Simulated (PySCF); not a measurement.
C5H9F3N2.
Atom-mapped SMILES: `[CH3:1][CH2:2][CH2:3][NH:4]/[N:5]=[CH:6]/[C:7]([F:8])([F:9])[F:10]` (hydrogens: H11, H12, H13 on C1; H14, H15 on C2; H16, H17 on C3; H18 on N4; H19 on C6)

Cartesian coordinates in Å at the PBE0-D3(BJ)/def2-SVP level; atoms count from 1:
```xyz
19
C5H9F3N2 angstrom
C     -3.121    0.774    0.012
C     -1.801    0.179    0.474
C     -0.998   -0.428   -0.671
N      0.272   -0.987   -0.279
N      1.279   -0.173   -0.079
C      2.349   -0.563    0.497
C      3.493    0.384    0.645
F      4.556   -0.022   -0.070
F      3.901    0.435    1.923
F      3.192    1.616    0.260
H     -3.762    0.014   -0.463
H     -3.684    1.203    0.853
H     -2.961    1.577   -0.725
H     -1.981   -0.596    1.240
H     -1.179    0.953    0.956
H     -1.578   -1.227   -1.164
H     -0.793    0.337   -1.436
H      0.274   -1.897    0.185
H      2.511   -1.581    0.887
```

Level: PBE0/pcSseg-1 in PySCF, non-relativistic, on one gas-phase PBE0-D3(BJ)/def2-SVP geometry that isn't relaxed in the solvent. The solvent is an IEF-PCM continuum (van der Waals radii × 1.2). Only the electrostatic response of the medium enters.

| run | E − E(gas) (kcal/mol) | HOMO (eV) | HOMO–LUMO gap (eV) | dipole (D) |
| --- | --- | --- | --- | --- |
| gas | 0.00 | -6.81 | 6.36 | 4.56 |
| P | -4.73 | -6.64 | 6.26 | 5.32 |
| Q | -2.95 | -6.69 | 6.30 | 5.04 |

Question: The runs were made in benzene and chloroform. Which run belongs to which solvent?

Answer: P = chloroform, Q = benzene. The dielectric constants are 2.271 (benzene), 4.711 (chloroform), and the energy falls further as ε rises. In this model the ground state sees the solvent through ε alone.

Question: How constant is the ratio of the lowering to (ε − 1)/(2ε + 1)?

Answer: 
| solvent | (ε − 1)/(2ε + 1) | E − E(gas) (kcal/mol) | ratio (kcal/mol) | polarisation term (kcal/mol) |
| --- | --- | --- | --- | --- |
| benzene | 0.229 | -2.95 | -12.9 | -3.18 |
| chloroform | 0.356 | -4.73 | -13.3 | -5.35 |

The ratio changes by +3.3 % in size from benzene to chloroform. The polarisation term is half the interaction of the solute with the induced surface charges.

Cost: 3 timed runs behind this (PBE0/pcSseg-1 NMR shielding; inputs of 19 atoms) took 21 to 27 s of wall time each, on one thread of AMD EPYC 9R45. The hosts were shared with other jobs.
